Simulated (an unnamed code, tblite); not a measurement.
Cost and result up the ladder for Cu(C2H4)(SiH3) (C2H7CuSi) (11 atoms). The state is a singlet with charge 0. Geometry: PBE0-D4/def2-SVP.

```xyz
11

Cu    0.042    0.094    0.058
C    -0.821   -1.809   -0.369
C    -0.554   -1.181   -1.544
H    -0.109   -2.510    0.079
H    -1.808   -1.745    0.102
H    -1.316   -0.588   -2.062
H     0.382   -1.353   -2.085
Si    0.877    1.909    1.215
H     0.903    1.719    2.712
H     0.105    3.190    1.023
H     2.299    2.276    0.871
```

The unnamed code on 4 threads of Arm Neoverse V1 on a shared host; xTB runs through tblite on one thread. Times are rough, summed over both states, and most runs start from the orbitals of an earlier one. PBE0-D4/def2-TZVP serves as the yardstick here, not as an exact answer. The other state is a doublet.

The xTB rows come from tblite.

Raw xTB energies of ions are shifted by several eV.

```tsv
level	functions	vertical IE (eV)	difference from PBE0-D4/def2-TZVP (eV)
PBE-D4/def2-TZVP	186	8.30	0.11
PBE0-D4/def2-TZVP	186	8.20	0.00
GFN2-xTB	33	11.65	3.45
GFN1-xTB	40	13.32	5.12
r2SCAN-D4/def2-TZVP (with forces)	186	8.24	0.05
```

(1) Estimate how long each takes.

Results:

(1) PBE-D4/def2-TZVP 5.3 s; PBE0-D4/def2-TZVP 8.8 s; r2SCAN-D4/def2-TZVP (with forces) 12 s. On shared hardware such times vary by a factor of up to 3.
